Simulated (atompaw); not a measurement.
# Sr (Z = 38) PAW (atompaw): all-electron and pseudo phase curves

atompaw 4.2.0.5 input, output lines left out:

```
Sr 38
LDA-PW scalarrelativistic loggrid 1500 logderivrange -2 5 176
5 5 4 0 0 0
5 1 0
4 2 0
0 0 0
c
c
c
c
v
c
c
c
v
c
v
2
3.00 2.70 2.05 1.95
y
0.55
n
y
2.85
n
y
0.45
n
custom polynom gramschmidtortho besselshape
3 -0.5 vpsmatchnc
3.00
3.00
3.00
3.00
2.70
3.00
```

The phase is arctan(r·u′/u) with u = r·R(r), unwrapped; energies in Ry, scanned from -2 to 5 Ry. A pole is an energy at which the radial function vanishes at the test radius. The pseudo phase is shifted by a multiple of π to meet the all-electron one at the reference energy, and phase errors are pseudo minus all-electron; the curves can meet again beyond the range given. Levels narrower than the energy grid can be missing from the lists of poles.

Task: For each channel, where are the poles, and over which energies does the pseudopotential scatter like the atom?

Result:

```csv
channel,radius (bohr),reference energy (Ry),"poles, all-electron","poles, pseudo",unbroken range about the reference energy with phases within 0.05 rad,phase error 1 Ry above the reference energy (rad)
s,3.00,-0.27,2.30,"2.10, 2.74",below 2.2,-0.000
p,3.00,-0.10,"-1.54, 3.31","-1.84, 3.31",-1.4 to 4.8,-0.031
d,3.00,-0.10,0.60,"0.60, 2.02",below 1.3,-0.004
```

Note: ghost states, extra bound levels that the all-electron valence spectrum of the same l lacks: s at -51.1 eV, p at -27.4 eV. A true bound ghost makes a file unfit for plane-wave use.

Phases in the d channel:

```
E (Ry)  all-electron  pseudo
 -2.00         1.322   1.318
 -1.52         1.277   1.273
 -1.04         1.194   1.190
 -0.56         0.959   0.956
 -0.08        -0.547  -0.547
  0.40        -1.471  -1.471
  0.88        -1.663  -1.666
  1.36        -1.793  -1.857
  1.84        -1.979  -4.509
  2.32        -2.518  -4.831
  2.80        -3.878  -4.940
  3.28        -4.380  -5.055
  3.76        -4.541  -5.231
  4.24        -4.621  -5.580
  4.72        -4.673  -6.287
```

The atompaw run behind this took 5.2 s of wall time on one thread (processor not recorded).
